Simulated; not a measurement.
The gradient vanishes at this geometry of GeH2(OH)2.

```xyz
7

Ge    -0.2549     0.0000    -0.4170
O     -0.2645     0.0000     1.3861
H     -1.1603     0.0000     1.7611
O      1.4928     0.0000    -0.7998
H      1.9985     0.0000     0.0313
H     -0.9059     1.2918    -0.9808
H     -0.9059    -1.2918    -0.9808
```
Charge 0, spin multiplicity 1.

Is this stationary point a minimum or a saddle point for PBE/def2-TZVP, restricted? Give the evidence from the Hessian.

Saddle of order 2, 227i, 49i cm⁻¹. Harmonic wavenumbers (cm⁻¹): 227i, 49i, 218, 557, 600, 665 (the lowest ones). The lowest imaginary mode moves mainly H5, H3. Stepping along it and relaxing lowers the energy by 1.21 kcal/mol: the bonds are kept, in a shape that is tetrahedral (that point against this one: sorted bond angles differing by up to 9°; H–O–Ge–O torsions 81/82° against 0/180°), and the point group is then Cs (minimum). Another start of this set ends 1.28 kcal/mol lower than the final point (tetrahedral; that end against this one: another conformation, H–O–Ge–O torsions 63° against 81/82°; C2).
